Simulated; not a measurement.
**Molecular dynamics of C$_{3}$H$_{7}$AlBCl**

Input file:

```yaml
crystal:
  periodic: [false, false, false]
  atoms:
    - { symbol: C, position_ang: [-0.732938, -1.297871, 1.528744] }
    - { symbol: Al, position_ang: [0.830598, -0.743206, 0.597723] }
    - { symbol: Cl, position_ang: [2.656991, -1.64478, 1.059673] }
    - { symbol: C, position_ang: [0.852346, 0.585983, -0.741428] }
    - { symbol: B, position_ang: [-0.146836, 0.530323, -1.878734] }
    - { symbol: C, position_ang: [-0.34797, 1.591957, -0.794482] }
    - { symbol: H, position_ang: [-0.531655, -2.093551, 2.256144] }
    - { symbol: H, position_ang: [-1.49755, -1.672622, 0.834554] }
    - { symbol: H, position_ang: [-1.187761, -0.460886, 2.075946] }
    - { symbol: H, position_ang: [1.855952, 0.969428, -0.971014] }
    - { symbol: H, position_ang: [-0.468547, 0.059779, -2.895451] }
    - { symbol: H, position_ang: [-0.141465, 2.642917, -1.035916] }
    - { symbol: H, position_ang: [-1.120766, 1.497829, -0.020859] }
basis:
  gaussian: { orbitals: STO-3G }
hamiltonian:
  xc: b3lyp
  dispersion: d4
md:
  timestep: 0.5
  n_steps: 600
  ensemble: nvt_langevin
  temperature: 300.0
  initial_velocities: maxwell_boltzmann
  seed: 810527
  friction: 0.01
scf:
  lower_state_search: "off"
```

Launched with:

```bash
$ dft run input.yaml --threads 1 --pin off --max-ram 2048MiB --backend cpu --events-out ev --progress --plain --runs-dir out
```

It starts from a relaxed structure.

Output, in part (step lines, the closing report, with atoms numbered from 0):

```
md step     0: t =     0.00 fs  T =   276.9 K  F+E_penalty+E_count = -22760.85463988 eV  E_kin = 0.465336 eV  (13 SCF iters)
[... lines left out ...]
Total energy: -22760.43022549 eV, -836.4303832132 hartree
Atom 0 at    -0.516445    -1.445934     1.321662 Å, force     0.982941     0.726685    -0.173201 eV/Å
Atom 1 at     1.151565    -0.940766     0.486048 Å, force     0.254881    -1.093474     0.781779 eV/Å
Atom 2 at     2.962305    -1.662363     1.286704 Å, force    -0.319445     0.144493    -0.114761 eV/Å
Atom 3 at     1.212401     0.187596    -0.983168 Å, force    -0.241451    -1.042155     0.280356 eV/Å
Atom 4 at    -0.052396     0.126391    -1.766608 Å, force     0.735164    -0.435631    -0.454115 eV/Å
Atom 5 at     0.029323     1.121541    -0.647380 Å, force    -0.462437     1.802613     0.036004 eV/Å
Atom 6 at    -0.603731    -2.556731     1.302474 Å, force    -0.355698     0.788217     0.457042 eV/Å
Atom 7 at    -1.339480    -0.956774     0.767095 Å, force     0.032643    -0.611430     0.246169 eV/Å
Atom 8 at    -0.513196    -1.004870     2.350596 Å, force    -0.263659    -0.924781    -0.527406 eV/Å
Atom 9 at     2.164846     0.481635    -1.388754 Å, force     0.601919     0.413730    -0.195274 eV/Å
Atom 10 at    -0.488693    -0.229801    -2.750824 Å, force    -0.705055    -0.329129    -0.783533 eV/Å
Atom 11 at     0.129916     2.160318    -1.000873 Å, force    -0.390407     0.120160     0.494475 eV/Å
Atom 12 at    -0.487696     0.995276     0.312445 Å, force     0.130604     0.440703    -0.047534 eV/Å
Dipole moment:    -0.421313     0.192787    -0.137903 e Å
```

The steps, from the saved trajectory:

| time (fs) | T (K) | potential energy less start (eV) |
| --- | --- | --- |
| 0.0 | 277 | 0.000 |
| 10.0 | 209 | 0.253 |
| 20.0 | 277 | 0.242 |
| 30.0 | 229 | 0.384 |
| 40.0 | 313 | 0.342 |
| 50.0 | 271 | 0.469 |
| 60.0 | 287 | 0.408 |
| 70.0 | 193 | 0.529 |
| 80.0 | 375 | 0.341 |
| 90.0 | 230 | 0.608 |
| 100.0 | 281 | 0.328 |
| 110.0 | 254 | 0.451 |
| 120.0 | 351 | 0.220 |
| 130.0 | 219 | 0.377 |
| 140.0 | 311 | 0.231 |
| 150.0 | 178 | 0.505 |
| 160.0 | 256 | 0.298 |
| 170.0 | 283 | 0.234 |
| 180.0 | 228 | 0.288 |
| 190.0 | 172 | 0.433 |
| 200.0 | 278 | 0.272 |
| 210.0 | 205 | 0.399 |
| 220.0 | 257 | 0.379 |
| 230.0 | 271 | 0.383 |
| 240.0 | 248 | 0.359 |
| 250.0 | 230 | 0.384 |
| 260.0 | 295 | 0.294 |
| 270.0 | 318 | 0.286 |
| 280.0 | 279 | 0.380 |
| 290.0 | 237 | 0.461 |
| 300.0 | 239 | 0.425 |

All steps were run. The mean temperature of the second half is 15 % below the set value. A run of 0.3 ps of so small a system gives no equilibrium averages. Limits of this set-up: minimal basis.

The same pairs are bonded in the first frame and the last. Pairs count as bonded within 1.25 times the sum of covalent radii (0.12 Å more for H–H).

Last frame:

```xyz
13
Properties=species:S:1:pos:R:3
C -0.516 -1.446 1.322
Al 1.152 -0.941 0.486
Cl 2.962 -1.662 1.287
C 1.212 0.188 -0.983
B -0.052 0.126 -1.767
C 0.029 1.121 -0.647
H -0.604 -2.557 1.302
H -1.339 -0.957 0.767
H -0.513 -1.005 2.351
H 2.165 0.482 -1.389
H -0.489 -0.230 -2.751
H 0.130 2.160 -1.001
H -0.488 0.995 0.312
```

The run took 25 min on 1 CPU thread of a shared host.
